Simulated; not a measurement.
The multiplicity was assumed; other spin states weren't computed. The geometry has D4d symmetry (within 0.05 Å) and had no frequency check at the DFT level, so a distortion to lower symmetry isn't ruled out.

Species: C8H8Ni with the pieces (SMILES) C1=CC=C1 (charge 0, multiplicity 1).

All values below come from PBE-D3(BJ)/def2-SVP. No frequencies were computed at this level.

Input:
```yaml
crystal:
  periodic: [false, false, false]
  atoms:
    - { symbol: Ni, position_ang: [0.000001, -0.000008, -0.000027] }
    - { symbol: C, position_ang: [0.969959, -0.347859, 1.668117] }
    - { symbol: C, position_ang: [0.350977, 0.966138, 1.669674] }
    - { symbol: C, position_ang: [-0.963016, 0.347152, 1.672276] }
    - { symbol: C, position_ang: [-0.344034, -0.966844, 1.670718] }
    - { symbol: H, position_ang: [1.958654, -0.702666, 1.913301] }
    - { symbol: H, position_ang: [0.706246, 1.954268, 1.916459] }
    - { symbol: H, position_ang: [-1.950683, 0.701857, 1.921716] }
    - { symbol: H, position_ang: [-0.698275, -1.955077, 1.918569] }
    - { symbol: C, position_ang: [0.43282, 0.930132, -1.670965] }
    - { symbol: C, position_ang: [-0.933261, 0.436627, -1.668229] }
    - { symbol: C, position_ang: [-0.439758, -0.929456, -1.669536] }
    - { symbol: C, position_ang: [0.926322, -0.435951, -1.672275] }
    - { symbol: H, position_ang: [0.878776, 1.880458, -1.919006] }
    - { symbol: H, position_ang: [-1.884045, 0.883148, -1.91348] }
    - { symbol: H, position_ang: [-0.886742, -1.87968, -1.916116] }
    - { symbol: H, position_ang: [1.876079, -0.88237, -1.921658] }
basis:
  gaussian: { orbitals: def2-svp }
hamiltonian:
  xc: pbe
  dispersion: d3bj
relax:
  max_steps: 150
```

Output:

```
Functional definition: PBE
2120 factors; their error is unknown
mean field evaluation 1: about -49415.9859 eV, gradient 1.0e2 eV
mean field evaluation 2: about -49326.6525 eV, gradient 2.4e2 eV
mean field evaluation 4: about -49432.3397 eV, gradient 7.2e1 eV
mean field evaluation 8: about -49438.4213 eV, gradient 7.9e-1 eV
mean field evaluation 16: about -49438.2711 eV, gradient 2.3e-2 eV
mean field -49438.27109524 eV, -1816.8229522862 hartree, gradient 1.9e-5 eV, S^2 0.000000; 0 other end points of the search recorded, 0 dependent functions left out
reference -49438.27114607 eV, -1816.8229541543 hartree; 42, 42 occupied and 141, 141 virtual orbitals, 2120 factors
relax step   1: F+E_penalty+E_count = -49438.74373075 eV  Δ(F+E_penalty+E_count) = +0.000e0 eV  max|allowed force component| = 6.700e-1 eV/Å  Δτ_max = 0.0000 Å  (36 SCF iters, accepted)
these checks for a lower state are left out or cut short: starts, cluster_reference, orbital_swaps, neighbouring_geometries, increment
2120 factors; their error is unknown
mean field evaluation 32: about -49438.5386 eV, gradient 1.1e-5 eV
mean field -49438.53863531 eV, -1816.8327842024 hartree, gradient 1.1e-5 eV, S^2 0.000000; 0 other end points of the search recorded, 0 dependent functions left out
reference -49438.53868703 eV, -1816.8327861033 hartree; 42, 42 occupied and 141, 141 virtual orbitals, 2120 factors
relax step   2: F+E_penalty+E_count = -49439.00982829 eV  Δ(F+E_penalty+E_count) = -2.661e-1 eV  max|allowed force component| = 3.673e-1 eV/Å  Δτ_max = 0.0743 Å  (34 SCF iters, accepted)
these checks for a lower state are left out or cut short: starts, cluster_reference, orbital_swaps, neighbouring_geometries, increment
2120 factors; their error is unknown
mean field -49438.62252191 eV, -1816.8358669783 hartree, gradient 1.3e-5 eV, S^2 0.000000; 0 other end points of the search recorded, 0 dependent functions left out
reference -49438.62257503 eV, -1816.8358689303 hartree; 42, 42 occupied and 141, 141 virtual orbitals, 2120 factors
relax step   3: F+E_penalty+E_count = -49439.09333728 eV  Δ(F+E_penalty+E_count) = -8.351e-2 eV  max|allowed force component| = 2.242e-1 eV/Å  Δτ_max = 0.0970 Å  (35 SCF iters, accepted)
these checks for a lower state are left out or cut short: starts, cluster_reference, orbital_swaps, neighbouring_geometries, increment
2120 factors; their error is unknown
mean field -49438.63490500 eV, -1816.8363220484 hartree, gradient 2.0e-5 eV, S^2 0.000000; 0 other end points of the search recorded, 0 dependent functions left out
reference -49438.63495805 eV, -1816.8363239981 hartree; 42, 42 occupied and 141, 141 virtual orbitals, 2120 factors
relax step   4: F+E_penalty+E_count = -49439.10468211 eV  Δ(F+E_penalty+E_count) = -1.134e-2 eV  max|allowed force component| = 4.651e-2 eV/Å  Δτ_max = 0.0292 Å  (35 SCF iters, accepted)
these checks for a lower state are left out or cut short: starts, cluster_reference, orbital_swaps, neighbouring_geometries, increment
2120 factors; their error is unknown
mean field -49438.63842753 eV, -1816.8364514989 hartree, gradient 2.0e-5 eV, S^2 0.000000; 0 other end points of the search recorded, 0 dependent functions left out
reference -49438.63848068 eV, -1816.8364534523 hartree; 42, 42 occupied and 141, 141 virtual orbitals, 2120 factors
relax step   5: F+E_penalty+E_count = -49439.10832279 eV  Δ(F+E_penalty+E_count) = -3.641e-3 eV  max|allowed force component| = 3.185e-2 eV/Å  Δτ_max = 0.0283 Å  (33 SCF iters, accepted)
these checks for a lower state are left out or cut short: starts, cluster_reference, orbital_swaps, neighbouring_geometries, increment
2120 factors; their error is unknown
mean field evaluation 64: about -49438.6664 eV, gradient 2.5e-5 eV
mean field -49438.66644289 eV, -1816.8374810444 hartree, gradient 2.3e-5 eV, S^2 0.000000; 0 other end points of the search recorded, 0 dependent functions left out
reference -49438.66649671 eV, -1816.8374830223 hartree; 42, 42 occupied and 141, 141 virtual orbitals, 2120 factors
relax step   6: F+E_penalty+E_count = -49439.13606927 eV  Δ(F+E_penalty+E_count) = -2.775e-2 eV  max|allowed force component| = 3.252e-1 eV/Å  Δτ_max = 0.1953 Å  (38 SCF iters, accepted)
these checks for a lower state are left out or cut short: starts, cluster_reference, orbital_swaps, neighbouring_geometries, increment
2120 factors; their error is unknown
mean field -49438.67547025 eV, -1816.8378127939 hartree, gradient 1.3e-5 eV, S^2 0.000000; 0 other end points of the search recorded, 0 dependent functions left out
reference -49438.67552387 eV, -1816.8378147644 hartree; 42, 42 occupied and 141, 141 virtual orbitals, 2120 factors
relax step   7: F+E_penalty+E_count = -49439.14389552 eV  Δ(F+E_penalty+E_count) = -7.826e-3 eV  max|allowed force component| = 6.012e-1 eV/Å  Δτ_max = 0.1951 Å  (38 SCF iters, accepted)
these checks for a lower state are left out or cut short: starts, cluster_reference, orbital_swaps, neighbouring_geometries, increment
2120 factors; their error is unknown
mean field -49438.69997999 eV, -1816.8387135103 hartree, gradient 2.0e-5 eV, S^2 0.000000; 0 other end points of the search recorded, 0 dependent functions left out
reference -49438.70003361 eV, -1816.8387154808 hartree; 42, 42 occupied and 141, 141 virtual orbitals, 2120 factors
relax step   8: F+E_penalty+E_count = -49439.16955004 eV  Δ(F+E_penalty+E_count) = -2.565e-2 eV  max|allowed force component| = 3.293e-1 eV/Å  Δτ_max = 0.0135 Å  (35 SCF iters, accepted)
these checks for a lower state are left out or cut short: starts, cluster_reference, orbital_swaps, neighbouring_geometries, increment
2120 factors; their error is unknown
mean field -49438.71661115 eV, -1816.8393246942 hartree, gradient 1.7e-5 eV, S^2 0.000000; 0 other end points of the search recorded, 0 dependent functions left out
reference -49438.71666475 eV, -1816.8393266637 hartree; 42, 42 occupied and 141, 141 virtual orbitals, 2120 factors
relax step   9: F+E_penalty+E_count = -49439.18738041 eV  Δ(F+E_penalty+E_count) = -1.783e-2 eV  max|allowed force component| = 9.184e-3 eV/Å  Δτ_max = 0.0944 Å  (33 SCF iters, accepted)
these checks for a lower state are left out or cut short: starts, cluster_reference, orbital_swaps, neighbouring_geometries, increment
2120 factors; their error is unknown
mean field evaluation 96: about -49438.7231 eV, gradient 4.6e-5 eV
mean field -49438.72313943 eV, -1816.8395646039 hartree, gradient 4.6e-5 eV, S^2 0.000000; 0 other end points of the search recorded, 0 dependent functions left out
reference -49438.72319331 eV, -1816.8395665839 hartree; 42, 42 occupied and 141, 141 virtual orbitals, 2120 factors
relax step  10: F+E_penalty+E_count = -49439.19427690 eV  Δ(F+E_penalty+E_count) = -6.896e-3 eV  max|allowed force component| = 3.495e-2 eV/Å  Δτ_max = 0.1142 Å  (32 SCF iters, accepted)
these checks for a lower state are left out or cut short: starts, cluster_reference, orbital_swaps, neighbouring_geometries, increment
2120 factors; their error is unknown
mean field -49438.72420010 eV, -1816.8396035830 hartree, gradient 1.4e-5 eV, S^2 0.000000; 0 other end points of the search recorded, 0 dependent functions left out
reference -49438.72425421 eV, -1816.8396055713 hartree; 42, 42 occupied and 141, 141 virtual orbitals, 2120 factors
relax step  11: F+E_penalty+E_count = -49439.19541853 eV  Δ(F+E_penalty+E_count) = -1.142e-3 eV  max|allowed force component| = 1.980e-2 eV/Å  Δτ_max = 0.0543 Å  (34 SCF iters, accepted)
these checks for a lower state are left out or cut short: starts, cluster_reference, orbital_swaps, neighbouring_geometries, increment
2120 factors; their error is unknown
mean field -49438.72441711 eV, -1816.8396115577 hartree, gradient 2.0e-5 eV, S^2 0.000000; 0 other end points of the search recorded, 0 dependent functions left out
reference -49438.72447122 eV, -1816.8396135462 hartree; 42, 42 occupied and 141, 141 virtual orbitals, 2120 factors
relax step  12: F+E_penalty+E_count = -49439.19552046 eV  Δ(F+E_penalty+E_count) = -1.019e-4 eV  max|allowed force component| = 3.150e-3 eV/Å  Δτ_max = 0.0022 Å  (35 SCF iters, accepted)
2120 factors; their error is unknown
mean field evaluation 128: about -49438.8726 eV, gradient 2.6e-1 eV
mean field -49438.72441711 eV, -1816.8396115577 hartree, gradient 2.0e-5 eV, S^2 0.000000; 1 other end points of the search recorded, 0 dependent functions left out
reference -49438.72447122 eV, -1816.8396135462 hartree; 42, 42 occupied and 141, 141 virtual orbitals, 2120 factors
Total energy: -49439.19557457 eV, -1816.8569262751 hartree
Atom 0 at     0.000015    -0.000009    -0.000027 Å, force    -0.000028     0.000004     0.000001 eV/Å
Atom 1 at     1.040201     0.000410     1.699211 Å, force     0.002703    -0.000202    -0.000209 eV/Å
Atom 2 at     0.002764     1.036307     1.701567 Å, force     0.000228     0.002665    -0.000165 eV/Å
Atom 3 at    -1.033130    -0.001134     1.703496 Å, force    -0.002686     0.000203    -0.000182 eV/Å
Atom 4 at     0.004307    -1.037031     1.701135 Å, force    -0.000219    -0.002663    -0.000167 eV/Å
Atom 5 at     2.134281     0.001191     1.770884 Å, force    -0.003146     0.000089    -0.000458 eV/Å
Atom 6 at     0.002121     2.130221     1.775724 Å, force    -0.000090    -0.003150    -0.000454 eV/Å
Atom 7 at    -2.126905    -0.001946     1.779684 Å, force     0.003133    -0.000089    -0.000463 eV/Å
Atom 8 at     0.005257    -2.130976     1.774836 Å, force     0.000087     0.003145    -0.000454 eV/Å
Atom 9 at     0.728939     0.733937    -1.702789 Å, force     0.001838     0.002142     0.000284 eV/Å
Atom 10 at    -0.737128     0.732827    -1.699714 Å, force    -0.001955     0.001654     0.000077 eV/Å
Atom 11 at    -0.736008    -0.733243    -1.700037 Å, force    -0.001822    -0.002136     0.000281 eV/Å
Atom 12 at     0.730060    -0.732133    -1.703085 Å, force     0.001966    -0.001657     0.000081 eV/Å
Atom 13 at     1.501707     1.508078    -1.778181 Å, force    -0.002140    -0.002271     0.000486 eV/Å
Atom 14 at    -1.511408     1.505768    -1.771855 Å, force     0.002312    -0.002180     0.000426 eV/Å
Atom 15 at    -1.509084    -1.507354    -1.772521 Å, force     0.002133     0.002265     0.000473 eV/Å
Atom 16 at     1.504030    -1.505042    -1.778789 Å, force    -0.002312     0.002179     0.000442 eV/Å
Dipole moment:    -0.000005     0.000001     0.000000 e Å
```

Cost: very roughly 120 core-seconds.
